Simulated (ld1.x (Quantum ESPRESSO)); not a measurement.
## Pseudopotential generation for Ta: TM, PBE, fully relativistic.

* Element: tantalum (Ta)
* Generator: ld1.x (Quantum ESPRESSO) 7.5
* Type: norm-conserving Troullier–Martins (Kleinman–Bylander form)
* Functional: PBE
* Relativity: fully relativistic
* Frozen core: [Xe] 4f14
* Valence charge: 5
* Reference configuration: 5d3 6s2 6p0
* Partial waves: 6s (bound): rc 2.25 bohr; 6p (bound, empty): rc 3.30 bohr; 5d (bound): rc 2.55 bohr
* Local potential: all-electron potential smoothed inside 2.15 bohr (lloc = -1)
* Core correction: a·sin(br)/r model core, default radius (core density twice the valence density)

Open shells are filled in proportion to 2j + 1 (rel_dist='average').

All-electron outer shells of the reference configuration (PBE, scalar-relativistic, ld1.x):

```json
{"shell": "5p", "level (eV)": "-39.40", "outermost node (bohr)": "0.58", "outermost maximum (bohr)": "1.13"}
{"shell": "4f", "level (eV)": "-24.70", "outermost node (bohr)": "–", "outermost maximum (bohr)": "0.44"}
{"shell": "6s", "level (eV)": "-5.44", "outermost node (bohr)": "1.32", "outermost maximum (bohr)": "2.78"}
{"shell": "5d", "level (eV)": "-3.59", "outermost node (bohr)": "0.65", "outermost maximum (bohr)": "1.58"}
{"shell": "6p", "level (eV)": "-1.39", "outermost node (bohr)": "1.60", "outermost maximum (bohr)": "3.89"}
```

What the tests gave:

| Property | Result |
| --- | --- |
| Cutoffs needed | 25 Ry and 30 Ry (the cutoffs (Ry, on a coarse ladder) from which the occupation-weighted sum of valence levels, in a spherical-Bessel basis at the reference potential, stays within 10 and 1 mRy of its value at 400 Ry) |
| Ghost test | ghost state, extra bound levels that the all-electron valence spectrum of the same l lacks: s at -28.2 eV; a true bound ghost makes a file unfit for plane-wave use (spherical-Bessel basis up to 400 Ry, 20 bohr box) |
| Configuration tests | 1 of 7 tests not solved or not reliable; not counted: 5d2 6s2 6p1 (solver errors, printed error -1.1 eV) |

Generation and tests took about 2.4 s on one core of a shared server CPU.
